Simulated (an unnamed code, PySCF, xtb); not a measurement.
Gas-phase reaction R1 + R2 → P1 + P2, each structure at its B3LYP-D3(BJ)/def2-SVP stationary point, reached from a drawn start (curvature not checked).
R1: Cl5Nb (SMILES [Cl][Nb]([Cl])([Cl])([Cl])[Cl]), charge 0, multiplicity 1.
P1: Cl4H2NNb (SMILES [NH2][Nb]([Cl])([Cl])([Cl])[Cl]), charge 0, multiplicity 1.
P2, HCl (SMILES Cl) (charge 0, multiplicity 1, Z-matrix in Å and degrees):
```
Cl
H 1 1.2895
```
R2: NH3 (SMILES N), charge 0, multiplicity 1.

P less R. No zero-point or thermal terms; no spin–orbit coupling.

Frozen-core correlation throughout.

The values were computed with the unnamed code with Gaussian orbitals; PySCF for the D3/D4 terms; xtb for the GFN methods. All values are computed, each at the level named. Elements past Kr take the def2 small-core potentials, without spin–orbit coupling.

```json
[
 {"level": "GFN2-xTB", "reaction energy (kcal/mol)": "18.95"},
 {"level": "HF/def2-QZVPP", "reaction energy (kcal/mol)": "3.22"},
 {"level": "SVWN5/def2-TZVPP", "reaction energy (kcal/mol)": "6.18"},
 {"level": "r2SCAN/def2-TZVPP", "reaction energy (kcal/mol)": "7.39"},
 {"level": "PBE0-D4/def2-TZVPP", "reaction energy (kcal/mol)": "6.55"},
 {"level": "wB97M-V/def2-TZVPP", "reaction energy (kcal/mol)": "4.63"},
 {"level": "SCS-MP2/def2-SVP", "reaction energy (kcal/mol)": "3.62"},
 {"level": "CCSD/def2-TZVPP", "reaction energy (kcal/mol)": "…"},
 {"level": "CCSD(T)/def2-SVP", "reaction energy (kcal/mol)": "…"}
]
```

**Question.** Fill in the missing entries.

**Answer.** 
- CCSD/def2-TZVPP, reaction energy (kcal/mol): 3.16
- CCSD(T)/def2-SVP, reaction energy (kcal/mol): 3.47
